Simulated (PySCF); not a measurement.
**Po⁶⁶⁺: ionisation energy**

Po⁶⁶⁺ [Ar] (1S) → Po⁶⁷⁺ [Ne] 3s2 3p5 (2P), as a difference of total energies. Computed with PySCF 2.14 in an even-tempered Gaussian basis (17 s from 20 bohr⁻², ratio 2.5; 13 p from 26 bohr⁻², ratio 2.5; 4 d from 110 bohr⁻², ratio 2.7; 4 f from 160 bohr⁻², ratio 2.7), with scalar relativity by spin-free X2C-1e. Correlated levels: outer shells: 1s2 frozen; virtual orbitals above 40 to 60 times the deepest correlated orbital energy dropped. The calculations carry no spin-orbit coupling.

```tsv
method	ionisation energy (eV)
UHF	8005.8
LDA	8005.6
PBE	8006.8
PBE0	8007.1
r2SCAN	8008.6
r2SCAN0	8008.4
M06-2X	8008.2
MP2 (outer shells)	8007.0
SCS-MP2 (outer shells)	8006.8
```

A first-order spin-orbit estimate (lowest level to lowest level, LS coupling) adds -194.7 eV.

Breit and QED terms and the two-electron picture change are absent.

For comparison: 7810 ± 40 eV (theoretical estimate listed by NIST; NIST Atomic Spectra Database, ionization energies).
